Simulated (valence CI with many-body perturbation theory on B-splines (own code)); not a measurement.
**No⁷⁰⁺: electric-dipole lines**

Calculated by configuration interaction combined with many-body perturbation theory (CI+MBPT): four valence electrons over a frozen Dirac-Fock core [Ar] 3d10, radial functions for each j: 11 s, 11 p, 10 d, 8 f, 5 g, 2 h, with the one-electron correlation potential Σ1 (screened to all orders), the two-electron term Σ2, the three-electron term Σ3, Breit, model QED; selected single and double excitations, second order for the rest, scaled by the run's own slope (own B-spline code, finite nucleus).

The last digits are not significant, and no measured levels were compared; by estimate large intervals hold to a few tenths of a per cent, small ones and those within an open d or f shell to about a per cent. Among the levels kept, up to 610 cm⁻¹ of a level comes from second order outside the variational space, and about a tenth of that is noise between levels of different J, which matters for small intervals.

Lines 51 to 100 of 586 in falling wavelength, among levels below 16677 × 10³ cm⁻¹, chosen from the strongest by gf and those to the six lowest levels. Wavelengths and rates use the calculated energies. Electric multipoles are in the length gauge, E1 and E2 with the static RPA response of the core. Weak lines are less certain than strong ones. Lines between different terms over intervals too small for the method are left out, as are lines whose strength nearly cancels. Where a level lies close to another of its J and parity, the split of strength between their lines is uncertain. The highest levels of a list are the least certain.

Levels are named by their leading jj configuration (3d3/2^4 stands for four electrons in 3d with j = 3/2), which in mixed levels can hold well under half, so a name can repeat and another be missing. Letters in brackets count levels of one name in rising energy.

```
λ vac (Å)                           Upper                           Lower   A (s⁻¹)  S (a.u.) with core polarisation  S without
    67.10          (4s 4p1/2^2 4f7/2) J=3          (4s^2 4p1/2 4f7/2) J=3  2.47e+10                         2.58e-02   2.71e-02
    66.97      (4s 4p1/2 4d5/2^2) J=3 [b]              (4s^2 4d5/2^2) J=4  6.31e+10                         6.55e-02   6.88e-02
    66.50  (4s 4p1/2 4p3/2 4f7/2) J=3 [d]          (4s^2 4p3/2 4f7/2) J=2  6.94e+10                         7.04e-02   7.39e-02
    66.46       (4p1/2^2 4p3/2 4d5/2) J=1  (4s 4p1/2 4p3/2 4d5/2) J=2 [c]  8.29e+10                         3.61e-02   3.79e-02
    66.23       (4p1/2^2 4p3/2 4d5/2) J=2  (4s 4p1/2 4p3/2 4d5/2) J=2 [b]  5.44e+10                         3.90e-02   4.10e-02
    66.06          (4s 4p1/2^2 4d3/2) J=2          (4s^2 4p1/2 4d3/2) J=2  5.76e+10                         4.10e-02   4.30e-02
    66.02          (4s 4p1/2^2 4d5/2) J=2          (4s^2 4p1/2 4d5/2) J=3  8.65e+10                         6.14e-02   6.45e-02
    65.73  (4s 4p1/2 4d3/2 4d5/2) J=3 [d]          (4s^2 4d3/2 4d5/2) J=4  3.63e+10                         3.56e-02   3.74e-02
    65.71  (4s 4p1/2 4p3/2 4f7/2) J=4 [d]          (4s^2 4p3/2 4f7/2) J=4  3.22e+10                         4.05e-02   4.25e-02
    65.59  (4s 4p1/2 4p3/2 4d5/2) J=3 [d]          (4s^2 4p3/2 4d5/2) J=3  5.07e+10                         4.94e-02   5.19e-02
    65.42  (4s 4p1/2 4p3/2 4f7/2) J=3 [c]          (4s^2 4p3/2 4f7/2) J=4  6.36e+10                         6.15e-02   6.45e-02
    65.39           (4p1/2^2 4d3/2^2) J=2          (4s 4p1/2 4d3/2^2) J=3  1.09e+11                         7.51e-02   7.90e-02
    65.09  (4s 4p1/2 4p3/2 4f7/2) J=4 [d]          (4s^2 4p3/2 4f7/2) J=3  2.79e+10                         3.42e-02   3.58e-02
    64.98  (4s 4p1/2 4p3/2 4d5/2) J=4 [b]          (4s^2 4p3/2 4d5/2) J=4  2.95e+10                         3.60e-02   3.78e-02
    64.83  (4s 4p1/2 4p3/2 4f7/2) J=5 [c]          (4s^2 4p3/2 4f7/2) J=5  5.22e+10                         7.72e-02   8.10e-02
    64.64  (4s 4p1/2 4p3/2 4d5/2) J=2 [d]          (4s^2 4p3/2 4d5/2) J=3  6.75e+10                         4.50e-02   4.72e-02
    64.38  (4s 4p1/2 4p3/2 4f5/2) J=3 [d]          (4s^2 4p3/2 4f5/2) J=4  6.16e+10                         5.68e-02   5.96e-02
    64.24  (4s 4p1/2 4p3/2 4f7/2) J=4 [e]          (4s^2 4p3/2 4f7/2) J=5  6.21e+10                         7.31e-02   7.67e-02
    64.23       (4p1/2^2 4p3/2 4d5/2) J=3  (4s 4p1/2 4p3/2 4d5/2) J=4 [c]  6.04e+10                         5.53e-02   5.81e-02
    64.19       (4p1/2^2 4p3/2 4d5/2) J=2  (4s 4p1/2 4p3/2 4d5/2) J=3 [b]  6.63e+10                         4.33e-02   4.55e-02
    63.64          (4s 4p1/2^2 4p3/2) J=1          (4s^2 4p1/2 4p3/2) J=2  1.07e+11                         4.08e-02   4.29e-02
    63.00      (4s 4p1/2 4p3/2^2) J=2 [b]              (4s^2 4p3/2^2) J=2  6.27e+10                         3.87e-02   4.07e-02
    62.89             (4p1/2 4p3/2^3) J=1                (4s 4p3/2^3) J=2  1.00e+11                         3.70e-02   3.89e-02
    62.73  (4s 4p1/2 4p3/2 4d5/2) J=3 [c]          (4s^2 4p3/2 4d5/2) J=4  6.74e+10                         5.74e-02   6.03e-02
    62.64             (4p1/2 4p3/2^3) J=2                (4s 4p3/2^3) J=2  5.76e+10                         3.49e-02   3.67e-02
    62.03       (4p1/2^2 4p3/2 4d5/2) J=2  (4s 4p1/2 4p3/2 4d5/2) J=3 [a]  4.80e+10                         2.83e-02   2.97e-02
    61.86           (4p1/2^2 4p3/2^2) J=2          (4s 4p1/2 4p3/2^2) J=3  1.25e+11                         7.33e-02   7.70e-02
    61.83  (4s 4p1/2 4p3/2 4d5/2) J=4 [c]          (4s^2 4p3/2 4d5/2) J=4  2.93e+10                         3.08e-02   3.23e-02
    61.64       (4p1/2^2 4p3/2 4d5/2) J=4      (4s 4p1/2 4p3/2 4d5/2) J=5  1.25e+11                         1.30e-01   1.37e-01
    61.61          (4s 4p1/2^2 4p3/2) J=1          (4s^2 4p1/2 4p3/2) J=1  3.19e+10                         1.11e-02   1.16e-02
    61.59  (4s 4p1/2 4p3/2 4d3/2) J=2 [d]          (4s^2 4p3/2 4d3/2) J=3  7.60e+10                         4.38e-02   4.60e-02
    61.15       (4p1/2^2 4p3/2 4d5/2) J=3  (4s 4p1/2 4p3/2 4d5/2) J=4 [b]  5.61e+10                         4.43e-02   4.65e-02
    60.91       (4p1/2^2 4p3/2 4d3/2) J=3      (4s 4p1/2 4p3/2 4d3/2) J=4  1.44e+11                         1.12e-01   1.18e-01
    60.60           (4p1/2^2 4d3/2^2) J=2      (4s 4p1/2 4d3/2^2) J=2 [a]  4.93e+10                         2.71e-02   2.84e-02
    60.21       (4p1/2^2 4p3/2 4d3/2) J=2  (4s 4p1/2 4p3/2 4d3/2) J=3 [a]  9.75e+10                         5.25e-02   5.52e-02
    56.98       (4p1/2^2 4p3/2 4d5/2) J=4  (4s 4p1/2 4p3/2 4d5/2) J=4 [a]  4.96e+10                         4.07e-02   4.28e-02
    56.30       (4p1/2^2 4p3/2 4d3/2) J=1  (4s 4p1/2 4p3/2 4d3/2) J=2 [a]  9.21e+10                         2.43e-02   2.55e-02
    52.65          (4s 4p1/2^2 4d3/2) J=1          (4s 4p1/2^2 4p3/2) J=1  5.90e+10                         1.28e-02   1.33e-02
    51.22          (4s 4p1/2^2 4d3/2) J=2          (4s 4p1/2^2 4p3/2) J=1  1.14e+10                         3.77e-03   3.95e-03
    50.70           (4p1/2^2 4d3/2^2) J=2       (4p1/2^2 4p3/2 4d3/2) J=3  5.98e+10                         1.92e-02   2.01e-02
    50.12       (4p1/2^2 4p3/2 4d3/2) J=2           (4p1/2^2 4p3/2^2) J=2  6.27e+10                         1.95e-02   2.03e-02
    49.75          (4s^2 4p1/2 4d3/2) J=2          (4s^2 4p1/2 4p3/2) J=2  5.21e+10                         1.58e-02   1.65e-02
    49.49  (4s 4p1/2 4d3/2 4d5/2) J=4 [b]  (4s 4p1/2 4p3/2 4d5/2) J=4 [b]  5.21e+10                         2.81e-02   2.93e-02
    48.50          (4s^2 4p1/2 4d3/2) J=2          (4s^2 4p1/2 4p3/2) J=1  3.46e+09                         9.74e-04   1.01e-03
    48.12          (4s 4p1/2^2 4d3/2) J=1          (4s 4p1/2^2 4p3/2) J=2  1.74e+10                         2.87e-03   3.00e-03
    46.93          (4s 4p1/2^2 4d3/2) J=2          (4s 4p1/2^2 4p3/2) J=2  6.45e+10                         1.64e-02   1.71e-02
    46.70      (4s 4p1/2 4d3/2 4d5/2) J=5      (4s 4p1/2 4p3/2 4d5/2) J=5  7.20e+10                         3.98e-02   4.15e-02
    43.26          (4s^2 4p1/2 4d3/2) J=1          (4s^2 4p1/2 4p3/2) J=1  3.86e+10                         4.63e-03   4.81e-03
    41.75  (4s 4p1/2 4p3/2 4f7/2) J=3 [c]  (4s 4p1/2 4p3/2 4d5/2) J=2 [d]  1.72e+11                         4.32e-02   4.48e-02
    41.68          (4s^2 4p3/2 4f7/2) J=3          (4s^2 4p3/2 4d5/2) J=3  9.05e+10                         2.26e-02   2.35e-02
```

Cost: the run behind this took 2.7 min of wall time on one thread of Arm Neoverse V1. The host was shared, so the time is rough.
